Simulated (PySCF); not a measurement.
## Adding and removing an electron: NaAt

PBE0; Na cc-pVDZ, At cc-pVDZ-PP with ECP60; scalar-relativistic core potentials (PySCF 2.14). Neutral (UKS): singlet (closed shell), Re = 2.812 Å, ωe = 234 cm⁻¹, De = 2.95 eV, HOMO -5.60 eV, LUMO -1.88 eV.

NaAt⁺ (UKS): doublet (π ↑), Re = 3.217 Å, ωe = 128 cm⁻¹. The energies at the minima are -424.75541 hartree for NaAt and -424.47152 for NaAt⁺.

Question: Work out the adiabatic ionisation energy, without and with harmonic zero-point energies (1 hartree = 27.2114 eV, 1 eV = 8065.5 cm⁻¹), and the change of the bond length.

Answer: At PBE0: 0.28389 hartree = 7.725 eV between the minima; the zero-point term (128.0 − 234.0)/2 cm⁻¹ = -0.007 eV makes it 7.718 eV. Re changes by +40.5 pm against the neutral. Minus the HOMO energy is 5.60 eV, -2.13 eV from the value between the minima; self-interaction puts the Kohn–Sham level too high, less so with exact exchange. The electron leaves a π orbital, and the ion is left as a loose complex of an ion and an atom.

These are scalar-relativistic numbers at best; spin–orbit coupling would shift them, the dissociation energy most. States were picked by a PBE0 search and need not be the measured ground states.
